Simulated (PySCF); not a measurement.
These 2 structures share the formula C3H12AsIn. Method: PySCF, PBE0-D3(BJ)/def2-SVP geometry optimisation, gas phase, def2 core potentials past Kr. One conformer each; no zero-point energy, no entropy. No frequencies were run at this level. Point groups hold within 0.08 Å.

Task: Rank from lowest to highest electronic energy at this level (kcal/mol).
A. In(AsMe3)H3, `[H][In]([H])([H])<-[As](C)(C)C`
B. In(AsH3)Me3, `[CH3][In]([CH3])([CH3])<-[AsH3]`

Result: A (0.0), B (8.4).

| SMILES | E (Eh) | E rel (kcal/mol) | dipole (D) | point group | A, B, C (MHz) |
| --- | --- | --- | --- | --- | --- |
| [H][In]([H])([H])<-[As](C)(C)C | -2546.74429 | 0.0 | 5.53 | near C3v | 3111, 728.5, 728.5 |
| [CH3][In]([CH3])([CH3])<-[AsH3] | -2546.73097 | 8.4 | 2.64 | near C3 | 2105, 808.3, 807.3 |

Task: How do the relative energies change in single points at KT2/pcSseg-1 (def2-TZVP on In) (no added dispersion term) on the same geometries?

Result: 
```csv
SMILES,PBE0-D3(BJ)/def2-SVP (kcal/mol),KT2/pcSseg-1 (def2-TZVP on In) (kcal/mol),shift
[H][In]([H])([H])<-[As](C)(C)C,0.0,0.0,0.0
[CH3][In]([CH3])([CH3])<-[AsH3],8.4,5.5,-2.9
```

Each column counts from its own lowest isomer. The order is unchanged; the largest shift is 2.9 kcal/mol.

Wall times with 17 atoms in the input: KT2/pcSseg-1 In:def2-TZVP NMR shielding (2 runs), 34 to 48 s each; PBE0-D3(BJ)/def2-SVP geometry optimisation (2 runs), 82 s to 1.7 min each. They ran on one thread of Arm Neoverse V1 or Intel Xeon 6975P-C. Each time covers all that its run computed. The hosts were shared with other jobs.
